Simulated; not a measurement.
All-electron atom: the polonium ion Po30+ in [Kr] 4d10 4f8. All-electron calculation, Dirac Kohn-Sham, PBE, spin-unpolarised, spherical densities, point nucleus; open shells are shared between the two j in proportion to 2j + 1. Program: a radial shooting solver on a logarithmic mesh with Libxc functionals.

Unscreened Slater integrals over Kohn-Sham orbitals (hartree). Large and small components are both included.

integral,value
"F0(4f7/2,4f7/2)",2.4002
"F2(4f7/2,4f7/2)",1.2610
"F4(4f7/2,4f7/2)",0.82013
"F6(4f7/2,4f7/2)",0.59912
"F0(4f7/2,4f5/2)",2.4125
"F2(4f7/2,4f5/2)",1.2657
"F4(4f7/2,4f5/2)",0.82280
"G2(4f7/2,4f5/2)",1.2561
"G4(4f7/2,4f5/2)",0.81680
"G6(4f7/2,4f5/2)",0.59664
"F0(4f7/2,4d5/2)",2.3248
"F2(4f7/2,4d5/2)",1.1629
"F4(4f7/2,4d5/2)",0.75600
"G1(4f7/2,4d5/2)",1.2427
"G3(4f7/2,4d5/2)",0.83995
"G5(4f7/2,4d5/2)",0.61189
"F0(4f7/2,4d3/2)",2.3531
"F2(4f7/2,4d3/2)",1.1813
"G3(4f7/2,4d3/2)",0.85854
"G5(4f7/2,4d3/2)",0.62394
"F0(4f5/2,4f5/2)",2.4251
"F2(4f5/2,4f5/2)",1.2708
"F4(4f5/2,4f5/2)",0.82574
"F0(4f5/2,4d5/2)",2.3357
"F2(4f5/2,4d5/2)",1.1636
"F4(4f5/2,4d5/2)",0.75496
"G1(4f5/2,4d5/2)",1.2336
"G3(4f5/2,4d5/2)",0.83414
"G5(4f5/2,4d5/2)",0.60773
"F0(4f5/2,4d3/2)",2.3644
"F2(4f5/2,4d3/2)",1.1825
"G1(4f5/2,4d3/2)",1.2790
"G3(4f5/2,4d3/2)",0.86009
"F0(4d5/2,4d5/2)",2.2897
"F2(4d5/2,4d5/2)",1.1695
"F4(4d5/2,4d5/2)",0.79236
"F0(4d5/2,4d3/2)",2.3154
"F2(4d5/2,4d3/2)",1.1799
"G2(4d5/2,4d3/2)",1.1732
"G4(4d5/2,4d3/2)",0.79507
"F0(4d3/2,4d3/2)",2.3423
"F2(4d3/2,4d3/2)",1.1924

The calculation behind this took 0.18 s (wall time) on one thread (processor not recorded).
